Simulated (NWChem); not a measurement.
# C$_{2}$H$_{6}$Al$_{2}$F$_{4}$O$_{2}$; SMILES of its parts C[O][Al]([F])[F].C[O][Al]([F])[F]

```xyz
16

Al     0.0000     0.0000    -1.3828
Al     0.0000     0.0000     1.3828
O     -0.1675     1.1859     0.0000
C     -0.2507     2.6048    -0.0001
H      0.2561     3.0044    -0.8900
H     -1.3039     2.9215    -0.0028
H      0.2507     3.0042     0.8931
F      1.3904     0.2520    -2.2547
F     -1.3904    -0.2520    -2.2547
O      0.1675    -1.1859     0.0000
C      0.2507    -2.6048    -0.0001
H     -0.2507    -3.0042     0.8931
H     -0.2561    -3.0044    -0.8900
H      1.3039    -2.9215    -0.0028
F      1.3903     0.2522     2.2548
F     -1.3903    -0.2522     2.2548
```
Atoms are numbered in this order, from 1.

Results from NWChem. Medium grid unless said otherwise, to which SCAN and Minnesota functionals are sensitive. Structure relaxed at the PBE0/def2-SVP level. No frequency run checked for a minimum. Hybrids' shares of exact exchange are those that their runs print; pure functionals count as 0. The functionals differ in more than this share.

```csv
row,share of exact exchange,highest occupied level (eV)
PBE/def2-SVP,0.00,-7.88
"LDA (Slater exchange, PW92)/def2-SVP",0.00,-7.99
TPSSh/def2-SVP,0.10,-8.75
B3LYP/def2-SVP,0.20,-9.35
M05-2X/def2-SVP,0.56,withheld
```

Fit a straight line of the last column on the one before it, predict the withheld value, and compare with the run.


1. Means of the 4 shown rows: x = 0.075, y = -8.492. Slope Σ(x − x̄)(y − ȳ)/Σ(x − x̄)² = -0.1972/0.02750 = -7.173; intercept -7.955.
2. The shown rows scatter about the line by 0.060 (root mean square); the largest residual is -0.08, at TPSSh/def2-SVP.
3. At x = 0.56 (M05-2X/def2-SVP; beyond the shown range) the line gives -11.97.
4. The run gives -11.41, +0.56 from the line, 9.3 times the scatter.
